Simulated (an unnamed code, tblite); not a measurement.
Cost and result up the ladder for Al15As14H36⁻, a nanocrystal cut from zinc blende AlAs (hydrogen-capped) (65 atoms). The state is a singlet with charge -1. Geometry: PBE-D4/def2-SVP.

Cartesian coordinates in Å:
```
As -3.246 3.146 0.180
As -2.743 0.887 -3.487
As -3.166 0.936 3.318
As -1.412 -2.212 3.544
As -0.979 -2.658 -3.313
As -0.403 -4.225 0.034
As -2.037 -0.681 -0.059
As 0.178 2.550 -1.226
As 0.809 0.904 2.255
As 1.825 -1.174 -1.027
As 0.809 0.608 -4.465
As 4.053 1.908 -2.036
As 2.097 -2.725 2.588
As 4.434 0.605 1.454
Al -3.757 0.794 0.930
Al -2.811 -1.333 -2.293
Al -0.966 4.262 0.174
Al -0.702 2.379 -3.488
Al -2.081 -2.819 1.226
Al -3.460 -1.207 4.625
Al -0.861 1.688 3.906
Al 0.683 -0.901 3.948
Al -0.971 -4.983 -2.298
Al 1.277 -1.637 -3.380
Al 1.910 -3.356 0.177
Al 0.183 0.387 -0.033
Al 2.224 3.689 -2.076
Al 2.781 2.382 2.256
Al 4.116 -0.312 -0.855
H -4.270 3.998 0.934
H -3.862 3.347 -1.205
H -3.208 0.730 -4.936
H -3.932 1.717 -3.009
H -4.104 1.993 3.901
H -1.167 -3.563 4.218
H -1.378 -2.842 -4.780
H -0.343 -5.518 0.852
H 0.368 0.293 -5.896
H 2.122 1.294 -4.833
H 4.356 1.544 -3.491
H 5.400 2.580 -1.762
H 1.999 -4.106 3.250
H 3.609 -2.584 2.813
H 4.600 -0.570 2.409
H 5.898 1.055 1.460
H -5.271 0.424 0.556
H -4.259 -1.993 -2.447
H -1.110 5.661 -0.603
H -0.471 4.173 1.698
H -0.961 3.633 -4.443
H -3.533 -3.497 1.195
H -4.783 -2.003 4.174
H -3.188 -0.893 6.181
H -0.437 0.414 4.923
H -0.742 3.137 4.575
H 1.576 -1.009 5.274
H -2.467 -5.567 -2.380
H 0.269 -5.805 -2.911
H 2.364 -2.400 -4.275
H 3.067 -4.318 -0.378
H 2.748 4.944 -1.235
H 1.967 3.839 -3.670
H 2.805 3.314 0.943
H 3.246 2.915 3.694
H 5.312 -1.241 -1.377
```

The unnamed code on 11 threads of AMD EPYC 7R13 on a shared host and a whole NVIDIA H100 80GB HBM3; xTB runs through tblite. Times are rough, summed over both states, and most runs start from the orbitals of an earlier one. PBE0-D4/def2-SVP serves as the yardstick here, not as an exact answer. The other state is a triplet.

The xTB rows come from tblite. Single mean-field runs in def2-SVP are fitted with def2-universal-jkfit. HOMO above LUMO, or a gap near zero within one spin, warns that the state may not be the lowest or that an electron is smeared out.

xTB has no spin-polarisation term.

| level | functions | wall time | vertical triplet (eV) | difference from PBE0-D4/def2-SVP (eV) | remarks |
| --- | --- | --- | --- | --- | --- |
| GFN2-xTB | 297 | – | 2.46 | -1.82 | – |
| GFN1-xTB | 333 | – | 3.08 | -1.20 | – |
| PBE-D4/def2-SVP (with forces) | 898 | 32 s | 3.55 | -0.73 | gap within one spin near zero (triplet) |
| PBE0-D4/def2-SVP | 898 | 51 s | 4.28 | 0.00 | – |
